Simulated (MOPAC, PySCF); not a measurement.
C₄H₁₃InN₂S, SMILES `C[N](C)[In]([SH])[N](C)C`, neutral singlet in the gas phase. 

Cartesian coordinates (Å):
```xyz
21

C      3.1020    -0.0549    -0.4901
N      1.8281     0.2506     0.0999
C      1.8962     1.2076     1.1679
In     0.1427    -0.7109    -0.4713
S      0.4060    -2.6122    -1.9251
N     -1.7253    -0.1701     0.0983
C     -2.0537     1.0961     0.6900
C     -2.8591    -1.0259    -0.1082
H      3.8177    -0.4768     0.2469
H      3.5849     0.8466    -0.9222
H      3.0004    -0.7891    -1.3047
H      0.9065     1.3882     1.6140
H      2.5636     0.8707     1.9895
H      2.2870     2.1894     0.8259
H     -0.8867    -2.5743    -2.3175
H     -2.7868     1.6641     0.0786
H     -2.5027     0.9855     1.7000
H     -1.1644     1.7356     0.7968
H     -3.3808    -1.2648     0.8427
H     -3.6170    -0.5694    -0.7800
H     -2.5584    -1.9859    -0.5570
```
Charge 0, spin multiplicity 1.

All levels are single points at this geometry (PBE0-D3(BJ)/def2-SVP); Pople sets use spherical d functions. Orbital energies aren't observables, and empty levels follow the basis.

| level | HOMO (eV) | LUMO (eV) | gap (eV) | dipole (D) | vertical IE, Delta-SCF (eV) |
|---|---|---|---|---|---|
| ωB97X-D3(BJ)/def2-TZVP in PySCF | -8.21 | 1.03 | 9.24 | 1.75 | 7.83 |
| B3LYP/6-31G* (LANL2DZ on In) in PySCF | -5.37 | -0.88 | 4.49 | 2.11 | 7.11 |
| M06-2X/6-31G* (LANL2DZ on In) in PySCF | -6.92 | 0.02 | 6.94 | 2.17 | – |
| SVWN5/6-31G* (LANL2DZ on In) in PySCF | -4.41 | -1.70 | 2.71 | 2.24 | – |
| PM3 in MOPAC | -8.42 | -2.00 | 6.42 | 2.23 | – |
| PM7 in MOPAC | -7.65 | -0.55 | 7.10 | 3.29 | – |
